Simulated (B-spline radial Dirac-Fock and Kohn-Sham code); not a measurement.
## X-ray scattering factor of Po⁷⁵⁺

System: the Po⁷⁵⁺ ion, [He] 2s2 2p5.

Method: relativistic Hartree-Fock (Dirac-Fock) wave functions, averaged over the configuration. Computed with a B-spline atomic structure program. f₀ is the Fourier transform of the spherical electron density, S the Waller-Hartree incoherent function, and s = sin θ/λ.

| s (Å⁻¹) | f₀ | S |
| --- | --- | --- |
| 0 | 9.000 | 0.000 |
| 0.05 | 8.999 | 0.001 |
| 0.1 | 8.998 | 0.003 |
| 0.15 | 8.995 | 0.006 |
| 0.2 | 8.991 | 0.011 |
| 0.25 | 8.986 | 0.017 |
| 0.3 | 8.980 | 0.025 |
| 0.35 | 8.972 | 0.034 |
| 0.4 | 8.964 | 0.044 |
| 0.45 | 8.954 | 0.056 |
| 0.5 | 8.944 | 0.069 |
| 0.6 | 8.919 | 0.099 |
| 0.7 | 8.890 | 0.134 |
| 0.8 | 8.857 | 0.174 |
| 0.9 | 8.820 | 0.220 |
| 1 | 8.778 | 0.270 |
| 1.1 | 8.732 | 0.325 |
| 1.2 | 8.683 | 0.385 |
| 1.4 | 8.572 | 0.517 |
| 1.6 | 8.447 | 0.666 |
| 1.8 | 8.308 | 0.830 |
| 2 | 8.157 | 1.007 |
| 2.5 | 7.732 | 1.497 |
| 3 | 7.255 | 2.033 |
| 3.5 | 6.745 | 2.589 |
| 4 | 6.220 | 3.143 |
| 5 | 5.191 | 4.180 |
| 6 | 4.264 | 5.060 |

f₀ starts at the number of electrons, 9, and has fallen to half at s ≈ 5.75 Å⁻¹. The sum of ⟨r²⟩ over the electrons is 0.03066 bohr².
